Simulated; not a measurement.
The numbers below are computed, except where a source is named.
All-electron atom: Es56+ in [Kr] 4d7 (the NIST ground configuration). Level of theory: non-relativistic Kohn-Sham, PBE, spin-polarised, spherical densities, point nucleus; open shells are filled with parallel spins first (spin-orbit coupling, left out, can overturn this in heavy ions); relativity is left out, which matters for an element this heavy (a radial shooting solver on a logarithmic mesh with Libxc functionals).

Unscreened Slater integrals over Kohn-Sham orbitals (hartree). They are taken over the spin-up orbitals.

integral    value
F0(4d,4d)  3.1363
F2(4d,4d)  1.6009
F4(4d,4d)  1.0935
F0(4d,4p)  3.0564
F2(4d,4p)  1.5589
G1(4d,4p)  1.8658
G3(4d,4p)  1.2149
F0(4d,4s)  3.0275
G2(4d,4s)  1.4092
F0(4p,4p)  2.9949
F2(4p,4p)  1.5614
F0(4p,4s)  2.9684
G1(4p,4s)  1.9877
F0(4s,4s)  2.9451

Derived for the open shells (J is the average intra-shell exchange parameter used in DFT+U). 4d: Racah B = F2/49 - 5 F4/441 = 0.02027 hartree, C = 35 F4/441 = 0.08678 hartree, C/B = 4.28, F4/F2 = 0.683, J = (F2 + F4)/14 = 0.1925 hartree.

The calculation behind this needed 0.19 s of wall time on one thread (processor not recorded).
